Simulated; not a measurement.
The nuclear charge of the berkelium ion Bk2+ is varied continuously with 95 electrons held in [Rn] 5f9. Method: non-relativistic Kohn-Sham, LDA (Slater exchange, Perdew-Wang correlation), spin-polarised, spherical densities, point nucleus; open shells are filled with parallel spins first (spin-orbit coupling, left out, can overturn this in heavy ions); relativity is left out, which matters for an element this heavy; computed with a radial shooting solver on a logarithmic mesh with Libxc functionals. By the Hellmann-Feynman theorem dE/dZ = E(electron-nucleus)/Z, the electronic potential at the nucleus.

\begin{tabular}{lrrrrr}
Z & E (hartree) & E(electron-nucleus)/Z (hartree) & HOMO & e(HOMO) (eV) & <r> HOMO (bohr) \\ \hline
96 & -28386.8393 & -701.808 & 5f & -7.943 & 1.249 \\
96.5 & -28738.9413 & -706.597 & 5f & -14.851 & 1.182 \\
97 & -29093.4342 & -711.373 & 5f & -22.408 & 1.131 \\
97.5 & -29450.3122 & -716.138 & 5f & -30.531 & 1.088 \\
98 & -29809.5709 & -720.895 & 5f & -39.171 & 1.052 \\
\end{tabular}

The central difference of E at Z = 97 is -711.371 hartree, to compare with the third column; the second derivative is -9.54 hartree.

Time and hardware: 5 timed runs behind this took 0.27 to 0.33 s of wall time each (median 0.3 s), on one thread (processor not recorded).
